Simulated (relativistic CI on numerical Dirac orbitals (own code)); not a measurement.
**Calculated levels, Pa⁴⁵⁺**

Computed by Dirac-Coulomb-Breit CI, separate exchange-only KLI orbitals for each configuration, model QED (radiative potential, 1s self-energy scaled to tabulated hydrogen-like ionisation energies), unscaled Slater integrals (own radial code, finite nucleus).

CI space (outside the closed core [Ar] 3d10): 4s2.4p6.4d10, 4s2.4p6.4d9.4f, 4s2.4p5.4d10.4f, 4s.4p6.4d10.4f, 4s2.4p6.4d9.5s, 4s2.4p6.4d9.5p, 4s2.4p6.4d9.5d, 4s2.4p5.4d10.5s, 4p6.4d10.4f2, 4p6.4d9.4f3, 4p5.4d10.4f3, 4p6.4d9.4f2.5s, 4p6.4d9.4f2.5p, 4p6.4d9.4f2.5d. Double excitations out of closed p, d and f shells are left out; levels of such configurations are missing from the list, as are those of other unlisted configurations, and high levels can miss mixing partners. These lack a partner that the ground configuration has and come out too high: 4s2.4p5.4d10.5s.

| No. | Configuration | Term | J | E (Ry) | % | Next component (%) |
| --- | --- | --- | --- | --- | --- | --- |
| 1 | 4s2.4p6.4d10 | 1S | 0 | 0.0000 | 100 |  |
| 2 | 4s2.4p6.4d9.4f | 3P° | 0 | 20.1026 | 100 |  |
| 3 | 4s2.4p6.4d9.4f | 3P° | 1 | 20.4196 | 75 | 25 3D° |
| 4 | 4s2.4p6.4d9.4f | 3H° | 5 | 20.8100 | 56 | 40 1H° |
| 5 | 4s2.4p6.4d9.4f | 3D° | 2 | 20.8813 | 53 | 23 3F° |
| 6 | 4s2.4p6.4d9.4f | 3F° | 3 | 21.1624 | 57 | 19 3D° |
| 7 | 4s2.4p6.4d9.4f | 3G° | 4 | 21.2289 | 49 | 24 1G° |
| 8 | 4s2.4p6.4d9.4f | 3H° | 6 | 21.6787 | 100 |  |
| 9 | 4s2.4p6.4d9.4f | 1D° | 2 | 21.7839 | 51 | 31 3P° |
| 10 | 4s2.4p6.4d9.4f | 3F° | 4 | 22.1846 | 66 | 31 1G° |
| 11 | 4s2.4p6.4d9.4f | 3G° | 5 | 22.3615 | 81 | 18 1H° |
| 12 | 4s2.4p6.4d9.4f | 3D° | 3 | 22.4395 | 46 | 43 1F° |
| 13 | 4s2.4p6.4d9.4f | 3D° | 1 | 22.9814 | 70 | 23 3P° |
| 14 | 4s2.4p6.4d9.4f | 3H° | 4 | 24.4580 | 81 | 16 1G° |
| 15 | 4s2.4p6.4d9.4f | 3F° | 2 | 24.6609 | 46 | 43 1D° |
| 16 | 4s2.4p6.4d9.4f | 3G° | 3 | 25.1849 | 70 | 25 1F° |
| 17 | 4s2.4p6.4d9.4f | 3D° | 2 | 25.3756 | 45 | 37 3P° |
| 18 | 4s2.4p6.4d9.4f | 3H° | 5 | 25.6710 | 43 | 42 1H° |
| 19 | 4s2.4p6.4d9.4f | 3F° | 3 | 25.9685 | 38 | 34 3D° |
| 20 | 4s2.4p6.4d9.4f | 3G° | 4 | 26.0626 | 47 | 29 1G° |
| 21 | 4s2.4p6.4d9.4f | 1P° | 1 | 28.2470 | 93 | 6 3D° |
| 22 | 4s2.4p5.4d10.4f | 3D | 1 | 43.1786 | 100 |  |
| 23 | 4s2.4p5.4d10.4f | 3G | 4 | 43.6469 | 55 | 40 1G |
| 24 | 4s2.4p5.4d10.4f | 3D | 2 | 43.6495 | 65 | 35 3F |
| 25 | 4s2.4p5.4d10.4f | 3F | 3 | 43.9601 | 52 | 23 3G |
| 26 | 4s2.4p5.4d10.4f | 3G | 5 | 44.4916 | 100 |  |
| 27 | 4s2.4p5.4d10.4f | 1F | 3 | 44.8174 | 46 | 41 3D |
| 28 | 4s2.4p5.4d10.4f | 3F | 4 | 45.1477 | 70 | 26 1G |
| 29 | 4s2.4p5.4d10.4f | 1D | 2 | 45.3336 | 64 | 21 3F |
| 30 | 4s2.4p6.4d9.5s | 3D | 3 | 53.7439 | 100 |  |

Energies count from the lowest computed level; ° marks odd parity.

The mean weight of the leading LS term, summed over parents, in these 30 levels is 67 %, and that of the leading jj configuration (from the same eigenvectors) 95 %, so jj coupling describes them better and the LS labels are nominal.

At this charge energies of transitions that change n are usually good to better than 1 %, and those within a shell (Δn = 0) to a few per cent.

LS names give the leading component of a level, which can be under half, so a name can repeat, a term be missing and a line seem to break the LS rules.

Time and hardware: the run behind this took 3.2 s of wall time on one thread of Arm Neoverse N1. The host was shared with other jobs, which can slow a run.
